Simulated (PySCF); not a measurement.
Isomers of C5H11NO, mass 101.084 u with the commonest isotopes. Computed with PySCF 2.14.0, PBE0-D3(BJ)/def2-SVP geometry optimisation, gas phase. One conformer each, none proved a minimum here; rigid rotors.

Question: Order these by radius of gyration √(Σ m r²/M), smallest first.
A. `[CH3:1][C:2]([CH3:3])([CH3:4])[NH:5][CH:6]=[O:7]` with C2–N5–C6–O7 0°
B. `[CH3:1][C:2]([CH3:3])([CH3:4])[C:5]([NH2:6])=[O:7]` with C2–C5–N6–H 180° and 0°
C. `[CH3:1][CH2:2][N:3]([CH:4]=[O:5])[CH2:6][CH3:7]` with C1–C2–N3–C4 93°, C2–N3–C4–O5 1°, C2–N3–C6–C7 -79°
D. `[CH3:1][CH:2]([CH3:3])[CH2:4][C:5]([NH2:6])=[O:7]` with C1–C2–C4–C5 67°, C2–C4–C5–N6 -150°, C4–C5–N6–H 1° and -176° (isovaleramide)
E. `[CH3:1][CH2:2][CH2:3][CH2:4][NH:5][CH:6]=[O:7]` with C1–C2–C3–C4 179°, C2–C3–C4–N5 62°, C3–C4–N5–C6 104°, C4–N5–C6–O7 1°

Answer: B (1.756 Å), A (1.804 Å), C (1.930 Å), D (1.985 Å), E (2.250 Å).

Question: Order these by rotational constant B, smallest first.
A. `[CH3:1][C:2]([CH3:3])([CH3:4])[C:5]([NH2:6])=[O:7]` with C2–C5–N6–H 180° and 0°
B. `[CH3:1][C:2]([CH3:3])([CH3:4])[NH:5][CH:6]=[O:7]` with C2–N5–C6–O7 0° (N-tert-butylformamide)
C. `[CH3:1][CH2:2][N:3]([CH:4]=[O:5])[CH2:6][CH3:7]` with C1–C2–N3–C4 93°, C2–N3–C4–O5 1°, C2–N3–C6–C7 -79°
D. `[CH3:1][CH2:2][CH2:3][CH2:4][NH:5][CH:6]=[O:7]` with C1–C2–C3–C4 179°, C2–C3–C4–N5 62°, C3–C4–N5–C6 104°, C4–N5–C6–O7 1°
E. `[CH3:1][NH:2][C:3](=[O:4])[CH:5]([CH3:6])[CH3:7]` with C1–N2–C3–O4 0°, N2–C3–C5–C6 116°
F. `[CH3:1][CH:2]([CH3:3])[CH2:4][C:5]([NH2:6])=[O:7]` with C1–C2–C4–C5 67°, C2–C4–C5–N6 -150°, C4–C5–N6–H 1° and -176° (isovaleramide)

Answer: D (1070 MHz), F (1512 MHz), E (1578 MHz), B (1933 MHz), C (2119 MHz), A (2368 MHz).

Question: Order these by out-of-plane moment Σ m c² = (Ia + Ib − Ic)/2, smallest first.
A. `[CH3:1][NH:2][C:3](=[O:4])[CH:5]([CH3:6])[CH3:7]` with C1–N2–C3–O4 0°, N2–C3–C5–C6 116° (n,2-dimethylpropanamide)
B. `[CH3:1][CH2:2][N:3]([CH:4]=[O:5])[CH2:6][CH3:7]` with C1–C2–N3–C4 93°, C2–N3–C4–O5 1°, C2–N3–C6–C7 -79°
C. `[CH3:1][C:2]([CH3:3])([CH3:4])[NH:5][CH:6]=[O:7]` with C2–N5–C6–O7 0° (N-tert-butylformamide)
D. `[CH3:1][CH2:2][CH2:3][CH2:4][NH:5][CH:6]=[O:7]` with C1–C2–C3–C4 179°, C2–C3–C4–N5 62°, C3–C4–N5–C6 104°, C4–N5–C6–O7 1°
E. `[CH3:1][CH:2]([CH3:3])[CH2:4][C:5]([NH2:6])=[O:7]` with C1–C2–C4–C5 67°, C2–C4–C5–N6 -150°, C4–C5–N6–H 1° and -176°

Answer: B (25.20 u·Å²), D (35.54 u·Å²), E (41.10 u·Å²), A (49.86 u·Å²), C (55.52 u·Å²).

```tsv
SMILES	point group	Ia (u·Å²)	Ib (u·Å²)	Ic (u·Å²)	κ	μa (D)	μb (D)	μc (D)
CCN(C=O)CC	C1	163.10	238.54	351.24	-0.18	3.26	1.93	0.68
CC(C)(C)NC=O	–	123.01	261.40	273.36	-0.93	2.71	2.49	0.00
CCCCNC=O	C1	74.68	472.48	476.08	-1.00	2.70	2.17	1.51
CC(C)CC(N)=O	C1	105.07	334.32	357.20	-0.94	0.55	2.63	2.24
CNC(=O)C(C)C	near Cs	106.73	320.25	327.25	-0.98	0.63	1.29	3.19
CC(C)(C)C(N)=O	–	153.88	213.41	255.91	-0.40	0.85	3.44	0.01
```

Run times: 6 timed runs behind this (PBE0-D3(BJ)/def2-SVP geometry optimisation; inputs of 18 atoms) took 40 s to 2.5 min of wall time each (median 69 s), on one thread of Arm Neoverse V1 (where recorded). Some hosts were shared with other jobs, which can slow a run.
